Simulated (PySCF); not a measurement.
C5H8F2OSi.
SMILES with atom numbers: `[CH3:1][Si@@H:2]1[CH:3]=[CH:4][O:5][C@H:6]1[CH:7]([F:8])[F:9]`

Cartesian coordinates in Å at the GFN2-xTB level; atoms count from 1:
```
atom  x, y, z in Å
C1    -1.6093    1.7431   -0.5334
Si2   -0.3568    0.7482    0.4868
C3     1.4504    1.1827    0.2788
C4     2.0771    0.1855   -0.3503
O5     1.4265   -0.9213   -0.7603
C6     0.0449   -0.9309   -0.4033
C7    -0.1991   -2.1348    0.4857
F8    -1.5320   -2.3213    0.6566
F9     0.3120   -1.9449    1.7283
H10   -2.5827    1.2611   -0.5402
H11   -1.2885    1.8639   -1.5647
H12   -1.7370    2.7331   -0.1088
H13   -0.8267    0.5121    1.8522
H14    1.9847    2.0571    0.5972
H15    3.1260    0.1453   -0.6085
H16   -0.5282   -1.0974   -1.3205
H17    0.2317   -3.0694    0.0946
```

NICS = −σ at a ghost point: NICS(0) at the centroid of the ring atoms, NICS(1) 1 Å to either side along the normal of their mean plane, zz for the tensor component along that normal. Level: GIAO PBE0/pcSseg-1 (PySCF, non-relativistic, gas phase) on the GFN2-xTB geometry, one conformer.

Ring bond lengths (Å), with Mayer bond orders in brackets: Si2–C3 1.870 (0.90), C3–C4 1.335 (1.80), C4–O5 1.348 (1.05), O5–C6 1.427 (0.84), C6–Si2 1.942 (0.78).

What do the NICS probes read (ppm)?

```json
{"ring": "Si2–C3–C4–O5–C6", "type": "5-membered ring with O and Si; formal bonds 1 double, 4 single", "NICS(0)": "-4.3", "NICS(1), two faces": "-2.9 / -3.3", "NICS(1)zz, two faces": "-3.2 / -4.2", "rms pucker (Å)": "0.01", "centre to ring atoms, mean (Å)": "1.34"}
```

What can be read from them?

- Si2–C3–C4–O5–C6: mean NICS(1)zz -3.7 ppm, shielded. Si2, C6 have four or more neighbours, and the NICS criterion for π rings isn't applied.

Give the inner angles of the rings and the Hirshfeld charges of the ring atoms.

- Si2–C3–C4–O5–C6: Si2 87.1° (+0.354 e), C3 109.4° (-0.202 e), C4 122.0° (+0.039 e), O5 113.4° (-0.110 e), C6 108.0° (-0.062 e); sum 539.9° against 540° for a flat convex ring.

What are the shieldings of the ring atoms and their hydrogens in the same run (means over atoms taken as equivalent)?

| atoms | environment | σ isotropic (ppm) | principal values of the symmetric part, first atom (ppm) |
| --- | --- | --- | --- |
| Si2 | SiH silicon | 362.7 | 321.3, 376.5, 390.3 |
| C3 | alkene CH carbon | 92.0 | -7.8, 117.1, 166.7 |
| C4 | vinylic carbon bearing oxygen | 15.8 | -97.8, 54.8, 90.4 |
| O5 | cyclic ether oxygen | 175.7 | 85.3, 211.2, 230.7 |
| C6 | sp3 carbon bound to oxygen | 110.1 | 86.0, 99.3, 145.0 |
| H13 | Si–H hydrogen | 26.39 | 22.8, 25.7, 30.6 |
| H14 | vinylic hydrogen | 26.90 | 25.6, 26.9, 28.2 |
| H15 | vinylic hydrogen | 24.58 | 21.8, 24.5, 27.4 |
| H16 | methine hydrogen | 27.78 | 25.0, 27.5, 30.9 |

On AMD EPYC, one thread, on a shared host, this took 1.7 min wall, 83 s CPU and 0.89 GiB of memory at its peak. This is the whole shielding run at PBE0/pcSseg-1, SCF included.
